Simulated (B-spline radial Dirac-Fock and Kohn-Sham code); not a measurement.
## Photoionisation of berkelium ions at Cu Kα (8047.8 eV)

The computed values come from a B-spline atomic structure program: the independent-particle Dirac-Slater model, thresholds from Dirac-Fock. Cross sections in kb; a dash marks an empty subshell or a threshold above the photon energy.

```
 ion  configuration  total    3s     5s  5p1/2  5p3/2  5d5/2
  Bk   [Rn] 5f9 7s2  145.1  7.47  0.750  0.917   1.76   1.49
Bk²⁺       [Rn] 5f9  145.0  7.47  0.750  0.917   1.76   1.49
Bk⁵⁺       [Rn] 5f6  145.2  7.47  0.753  0.922   1.78   1.52
```
